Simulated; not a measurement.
Consider the ligand exchange at a Ge–C bond: `F[C](F)(F)[GeH3]` + `C1=CN1` → `[GeH3][N]1C=C1` + `FC(F)F`.

Gas-phase electronic energies from the program, PBE0-D4/def2-TZVP geometries. CCSD(T)/CBS is the MP2 limit (def2-TZVPP, def2-QZVPP) plus CCSD(T) − MP2 in def2-TZVPP, frozen cores. This one scheme is used for every species. Functionals use def2-TZVPP. For Ge outer-core shells are correlated without core-valence functions, which leaves a few kJ/mol of doubt a bond. Scalar relativity is left out up to krypton.

```
             level  ΔE (kJ/mol)
           PBE0-D4        -22.4
SCS-MP2/def2-QZVPP        -33.2
```

(1) What does CCSD(T)/CBS give? (Estimate.)

(2) What do rigid-rotor, harmonic-oscillator terms from PBE0-D4/def2-TZVP frequencies (298.15 K, 1 bar) make of the CCSD(T)/CBS value? (An estimate is asked.)

Largest T1 diagnostic among the species: 0.013.

## Answers

(1) The program gave: -26.1 kJ/mol. The listed levels differ from it by 3.7, -7.1 kJ/mol.

(2) Computed: ΔZPE = +0.7 kJ/mol, ΔH = -26.1 kJ/mol, ΔS = 5 J/(mol·K), ΔG = -27.6 kJ/mol.

From PBE to PBE0 (25 % exact exchange), in def2-TZVPP and without D4, ΔE moves by −3.4 kJ/mol. Leaving LDA and LC-ωPBE aside and taking each functional with its dispersion term where it has one, the values, not all of them listed here, spread over 10.2 kJ/mol, from PBE-QIDH to ωB97M-V.

CCSD(T)/CBS has its own doubt, a few kJ/mol and more with outer-core shells, so smaller differences from it don't rank the levels.

Wall-clock times of runs on species here (5 to 9 atoms): LC-wPBE/def2-TZVPP single point (4 runs), 0.7 to 2.9 s each; wB97M-V/def2-TZVPP single point (4 runs), 2.4 to 14 s each; MP2/def2-QZVPP single point (3 runs), 4.4 to 24 s each; CCSD(T)/def2-TZVPP single point (4 runs), 4.3 s to 2.3 min each. They ran on 2 to 4 threads of Arm Neoverse V2. The hosts were shared with other jobs. The program was a development build.
